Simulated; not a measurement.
A single point on C3H9ClGaN (`CC[N](C)[GaH][Cl]`).

```yaml
crystal:
  periodic: [false, false, false]
  atoms:
    - {symbol: C, position_ang: [-1.247357, 0.600584, -1.263326]}
    - {symbol: C, position_ang: [-0.308057, -0.513873, -0.827446]}
    - {symbol: N, position_ang: [0.420367, -0.229705, 0.391147]}
    - {symbol: C, position_ang: [1.457672, 0.765364, 0.262623]}
    - {symbol: Ga, position_ang: [0.070630, -1.025161, 1.976152]}
    - {symbol: Cl, position_ang: [-1.528516, -2.462215, 1.928385]}
    - {symbol: H, position_ang: [-1.762854, 0.323369, -2.186232]}
    - {symbol: H, position_ang: [-0.713456, 1.534670, -1.451973]}
    - {symbol: H, position_ang: [-2.001232, 0.787938, -0.494654]}
    - {symbol: H, position_ang: [0.412231, -0.720828, -1.633149]}
    - {symbol: H, position_ang: [-0.885446, -1.430391, -0.682045]}
    - {symbol: H, position_ang: [2.188626, 0.477978, -0.506016]}
    - {symbol: H, position_ang: [1.998246, 0.882200, 1.205186]}
    - {symbol: H, position_ang: [1.063534, 1.752192, -0.010285]}
    - {symbol: H, position_ang: [0.835623, -0.742133, 3.291652]}
basis:
  gaussian: {orbitals: def2-QZVPP}
correlation: {method: mp2}
```

```sh
$ dft run in.yaml --threads 2 --pin off --events-out ev --progress --plain --max-ram 32768MiB --backend cuda --devices 0, --max-vram 18GiB
```

Output, abridged:

```
Functional definition: HF
3955 factors; integrals over basis functions are off by at most 1.0e-3 eV
mean field evaluation 1: about -69553.3319 eV, gradient 4.6e1 eV
mean field evaluation 2: about -69553.4915 eV, gradient 4.6e1 eV
mean field evaluation 4: about -69558.8868 eV, gradient 6.5e0 eV
mean field evaluation 8: about -69558.9994 eV, gradient 4.6e-1 eV
mean field -69558.99995432 eV, -2556.2460995377 hartree, gradient 1.8e-6 eV, S^2 0.000000; 0 other end points of the search recorded, 0 dependent functions left out
18 core orbitals not correlated: weight in the atoms' cores, before any rotation towards them, 1.000 or more for the frozen orbitals, at most 0.000 for the correlated occupied ones
reference -69558.99995432 eV, -2556.2460995377 hartree; 23, 23 occupied and 616, 616 virtual orbitals, 3955 factors
second order -40.07039323 eV of doubles, -0.00000000 eV of singles
Total energy: -69599.07034755 eV, -2557.7186593283 hartree
```

Run time 11 s (2 threads of an AMD EPYC 7R13 on a shared host and a share of an NVIDIA H100 80 GB); peak host memory 1.3 GiB.
